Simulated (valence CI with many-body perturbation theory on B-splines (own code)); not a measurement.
# Energy levels of Md96+

Level of theory: valence CI with perturbative core correlation (CI+MBPT): three valence electrons over a frozen Dirac-Fock core [He], a basis of 11 s, 11 p, 10 d, 8 f, 5 g, 2 h functions for each j, with the one-electron correlation potential Σ1 (screened to all orders), the two-electron term Σ2, the three-electron term Σ3, Breit, model QED; selected single and double excitations, second order for the rest, scaled by the run's own slope (own B-spline code, finite nucleus).

No measured spectrum was set against this ion. As an estimate, large intervals hold to a few tenths of a per cent, small ones and those within an open d or f shell to about a per cent.

Levels 91 to 135 of 195, with energies above the lowest level, (2s^2 2p1/2) J=1/2. "Leading %" is the weight of the configuration and term that name the level; weights of strongly mixed levels are sums over their largest components and can fall short, so below about 35 % the name and the second component can differ from the true leading terms, or belong to a minority configuration. In the jj column 3d3/2^4 stands for four electrons in 3d with j = 3/2. Lifetimes count E1, E2, E3, M1 and M2 decay at the calculated energies, and are blank where another channel may lead or the interval is too uncertain; long ones can be off by a factor of two.

```tsv
No.	Configuration	Term	J	E (eV)	Leading %	Second component	Lifetime	Leading jj
91	2s 2p 3p	2D	5/2	32162	70	17 % 2s 2p 3p 4D	843 as	2s 2p3/2 3p3/2 (100 %)
92	2s 2p 3p	2P	3/2	32193	56	29 % 2s 2p 3p 2D	943 as	2s 2p3/2 3p3/2 (100 %)
93	2s 2p 3p	2S	1/2	32200	58	20 % 2s 2p 3p 2P	2.53 fs	2s 2p3/2 3p3/2 (100 %)
94	2s 2p 3d	2F°	5/2	32256	45	11 % 2s 2p 3d 4F°	290 as	2s 2p3/2 3d3/2 (71 %)
95	2s 2p 3d	2D°	3/2	32256	61	13 % 2s 2p 3d 4F°	136 as	2s 2p3/2 3d3/2 (99 %)
96	2s 2p 4d	4P°	5/2	32273	24	23 % 2s 2p 4d 4D°	203 as	2s 2p1/2 4d5/2 (75 %)
97	2s 2p 3d	2P°	1/2	32277	72	23 % 2s 2p 3d 4D°	131 as	2s 2p3/2 3d3/2 (100 %)
98	2s 2p 4f	4G	5/2	32279	41	19 % 2s 2p 4f 2D	771 as	2s 2p1/2 4f5/2 (100 %)
99	2s 2p 4d	2F°	7/2	32308	43	34 % 2s 2p 4d 4F°	330 as	2s 2p1/2 4d5/2 (99 %)
100	2s 2p 4d	2F°	5/2	32314	37	28 % 2s 2p 4d 2D°	267 as	2s 2p1/2 4d5/2 (96 %)
101	2s 2p 4d	2P°	3/2	32315	39	29 % 2s 2p 4d 2D°	365 as	2s 2p1/2 4d5/2 (99 %)
102	2s 2p 4f	2G	7/2	32318	42	31 % 2s 2p 4f 4G	820 as	2s 2p1/2 4f5/2 (99 %)
103	2s 2p 4f	4G	5/2	32321	32	30 % 2s 2p 4f 2F	754 as	2s 2p1/2 4f5/2 (100 %)
104	2s 2p 4f	4F	3/2	32323	45	43 % 2s 2p 4f 2D	738 as	2s 2p1/2 4f5/2 (100 %)
105	2s 2p 4f	4F	7/2	32367	26	25 % 2s 2p 4f 4D	801 as	2s 2p1/2 4f7/2 (100 %)
106	2s 2p 4f	2G	9/2	32407	43	31 % 2s 2p 4f 4G	808 as	2s 2p1/2 4f7/2 (100 %)
107	2s 2p 4f	2F	7/2	32409	31	30 % 2s 2p 4f 4D	799 as	2s 2p1/2 4f7/2 (100 %)
108	2s 2p 4f	2D	5/2	32410	41	26 % 2s 2p 4f 2F	791 as	2s 2p1/2 4f7/2 (100 %)
109	2p2 3p	4D°	5/2	32476	51	36 % 2p2 3p 4P°	669 as	2p1/2 2p3/2 3p3/2 (100 %)
110	2p2 3p	2P°	1/2	32481	38	29 % 2p2 3p 4P°	684 as	2p1/2 2p3/2 3p3/2 (99 %)
111	2p2 3p	2D°	3/2	32484	51	19 % 2p2 3p 2P°	717 as	2p1/2 2p3/2 3p3/2 (98 %)
112	2p2 3p	2F°	7/2	32485	65	33 % 2p2 3p 4D°	720 as	2p1/2 2p3/2 3p3/2 (98 %)
113	2p2 3p	4S°	3/2	32527	35	28 % 2p2 3p 2D°	666 as	2p1/2 2p3/2 3p3/2 (98 %)
114	2s 2p 3d	4F°	9/2	32528	100		248 fs	2s 2p3/2 3d5/2 (100 %)
115	2p2 3p	2D°	5/2	32531	62	13 % 2p2 3p 2F°	559 as	2p1/2 2p3/2 3p3/2 (91 %)
116	2p2 3d	4F	5/2	32562	48	42 % 2p2 3d 2F	951 as	2p1/2 2p3/2 3d3/2 (100 %)
117	2p2 3d	4F	3/2	32565	43	25 % 2p2 3d 2P	400 as	2p1/2 2p3/2 3d3/2 (99 %)
118	2s 2p 3d	2D°	5/2	32569	40	31 % 2s 2p 3d 4P°	209 as	2s 2p3/2 3d5/2 (91 %)
119	2s 2p 3d	4D°	7/2	32572	56	34 % 2s 2p 3d 2F°	128 as	2s 2p3/2 3d5/2 (98 %)
120	2p2 3p	2P°	1/2	32574	81	7 % 2p2 3p 4D°	570 as	2p1/2 2p3/2 3p3/2 (93 %)
121	2p2 3d	4D	1/2	32578	76	16 % 2p2 3d 2P	556 as	2p1/2 2p3/2 3d3/2 (100 %)
122	2p2 3d	2G	7/2	32578	58	24 % 2p2 3d 2F	1.36 fs	2p1/2 2p3/2 3d3/2 (99 %)
123	2p2 4p	2P°	3/2	32580	36	18 % 2p2 4p 4D°	1.21 fs	2p1/2^2 4p3/2 (98 %)
124	2s 2p 3d	2D°	3/2	32588	39	33 % 2s 2p 3d 2P°	199 as	2s 2p3/2 3d5/2 (97 %)
125	2p2 3d	2D	5/2	32597	38	27 % 2p2 3d 2F	125 as	2p1/2 2p3/2 3d3/2 (99 %)
126	2p2 3d	2D	3/2	32601	28	13 % 2p2 4d 2D	143 as	2p1/2 2p3/2 3d3/2 (61 %)
127	2p2 4d	2D	3/2	32606	20	19 % 2p2 4d 4F	415 as	2p1/2^2 4d3/2 (60 %)
128	2s 2p 3d	2P°	1/2	32618	75	9 % 2s 2p 3d 4D°	167 as	2s 2p3/2 3d5/2 (92 %)
129	2p2 3d	2P	1/2	32620	40	28 % 2p2 3d 4P	117 as	2p1/2 2p3/2 3d3/2 (100 %)
130	2s 2p 3d	2F°	7/2	32690	72	15 % 2s 2p 3d 4F°	479 as	2s 2p3/2 3d5/2 (99 %)
131	2s 2p 3d	2D°	5/2	32712	62	17 % 2s 2p 3d 2F°	116 as	2s 2p3/2 3d5/2 (100 %)
132	2s 2p 3d	2P°	3/2	32717	69	9 % 2s 2p 3d 4D°	167 as	2s 2p3/2 3d5/2 (100 %)
133	2p2 4d	2D	5/2	32798	38	17 % 2p2 4d 4D	322 as	2p1/2^2 4d5/2 (98 %)
134	2p2 4f	2F°	5/2	32804	43	28 % 2p2 4f 4G°	757 as	2p1/2^2 4f5/2 (99 %)
135	2p2 4f	2F°	7/2	32892	39	17 % 2p2 4f 2G°	788 as	2p1/2^2 4f7/2 (98 %)
```

Time and hardware: the run behind this took 71 s of wall time on one thread of Arm Neoverse V2. The host was shared with other jobs, which can slow a run.
